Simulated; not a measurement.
The gradient vanishes at this geometry of NbH4 (point group C4v).

```xyz
5

Nb     0.0000     0.0000     0.7182
H      1.4979     0.0000    -0.1795
H      0.0000     1.4979    -0.1795
H     -1.4979     0.0000    -0.1795
H      0.0000    -1.4979    -0.1795
```
Charge 0, spin multiplicity 2.

Question: A frequency calculation with PBE-D3(BJ)/def2-TZVP with def2 ECPs, unrestricted follows. What does it show?

Answer: Saddle of order 2, 146i, 146i cm⁻¹. Vibrational wavenumbers (cm⁻¹): 146i, 146i, 579, 690, 770, 1763 (the lowest ones). The lowest imaginary mode moves mainly H3, H5, H4, H2. Stepping along it and relaxing lowers the energy by 51.7 kJ/mol: the bonds are kept, in a shape that is tetrahedral (that point against this one: sorted bond angles differing by up to 36°), and the point group is then D2d (minimum). The finite-difference Hessian keeps the D3 coordination weights fixed. At the final point <S²> = 0.76. Spin–orbit coupling is left out, which matters for heavy atoms. The multiplicity was held at 2; other spin states were not compared, and one may lie lower.
